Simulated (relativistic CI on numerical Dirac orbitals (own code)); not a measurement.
# The 15-electron sequence from Re⁶⁰⁺ to Pa⁷⁶⁺

Method of calculation: Dirac-Coulomb-Breit CI, orbitals from a KLI potential per configuration, model QED, unscaled Slater integrals (own radial code, finite nucleus).

CI space (outside the closed core [Ne]): 3s2 3p3, 3s 3p4, 3s2 3p2 3d, 3p5, 3s 3p3 3d, 3s2 3p 3d2, 3s2 3d3, 3s 3p 3d3, 3p3 3d2, 3p2 3d3. Double excitations out of closed p, d and f shells are left out; levels of such configurations are missing from the list, as are those of other unlisted configurations, and high levels can miss mixing partners.

Energies above each ion's lowest level, in eV. Levels are followed by their leading LS label, which can pass from one level to another where the coupling changes.

```
  Ion  3s2 3p3 2P°_3/2  3s2 3p2 3d 2D_3/2  3s2 3p2 3d 2D_5/2  3s2 3p3 4S°_3/2  3s2 3p3 2D°_5/2  3s2 3p3 2P°_1/2  3s 3p4 4P_5/2
Re⁶⁰⁺                0             236.97             337.23            364.7           376.91           392.67         547.23
Os⁶¹⁺                0             240.93             347.03           389.42           401.79           417.84         575.79
Ir⁶²⁺                0             244.91             357.11           415.49           428.02           444.36         605.77
Pt⁶³⁺                0             248.91             367.47           442.97           455.66           472.29         637.21
Au⁶⁴⁺                0             252.91             378.12           471.93           484.77           501.69         670.18
Hg⁶⁵⁺                0             256.94             389.07           502.42           515.42           532.63         704.74
Tl⁶⁶⁺                0             260.98             400.33           534.53           547.68           565.19         740.99
Pb⁶⁷⁺                0             265.03             411.91           568.33           581.63           599.44         778.97
Bi⁶⁸⁺                0              269.1             423.81           603.89           617.34           635.45         818.78
At⁷⁰⁺                ?                  ?                  ?                ?                ?                ?              ?
Rn⁷¹⁺                0             281.42             461.62              722           735.88           754.91         949.86
Fr⁷²⁺                0             285.56             474.95           765.48            779.5           798.84         997.82
Ra⁷³⁺                0             289.72             488.66           811.18           825.34           844.99           1048
Ac⁷⁴⁺                0              293.9             502.76           859.21            873.5           893.47         1100.7
Th⁷⁵⁺                0             298.09             517.27           909.65           924.07           944.36         1155.7
Pa⁷⁶⁺                0             302.31             532.19           962.67           977.22           997.83         1213.5
```

Task: Fill in the row of At⁷⁰⁺.

Result: 3s2 3p3 2P°_3/2 0, 3s2 3p2 3d 2D_3/2 277.3, 3s2 3p2 3d 2D_5/2 448.66, 3s2 3p3 4S°_3/2 680.65, 3s2 3p3 2D°_5/2 694.39, 3s2 3p3 2P°_1/2 713.11, 3s 3p4 4P_5/2 904.22 (eV).

The lowest level keeps the configuration 3s2 3p3 and J = 3/2 throughout.

Between Z = 88 and 91 the energy of 3s2 3p2 3d 2D_3/2 follows a local power law Z^1.3. For orientation: electrostatic splittings inside a shell grow about linearly with the screened charge, excitations that change n as its square, and fine structure as its fourth power; written in Z itself the exponents are larger, since the screened charge grows faster in proportion.

Timing: 16 timed runs behind this needed 0.56 to 0.62 s of wall time each (median 0.57 s), on one thread of AMD EPYC 7R43 (Zen 3). The hosts were shared with other jobs.
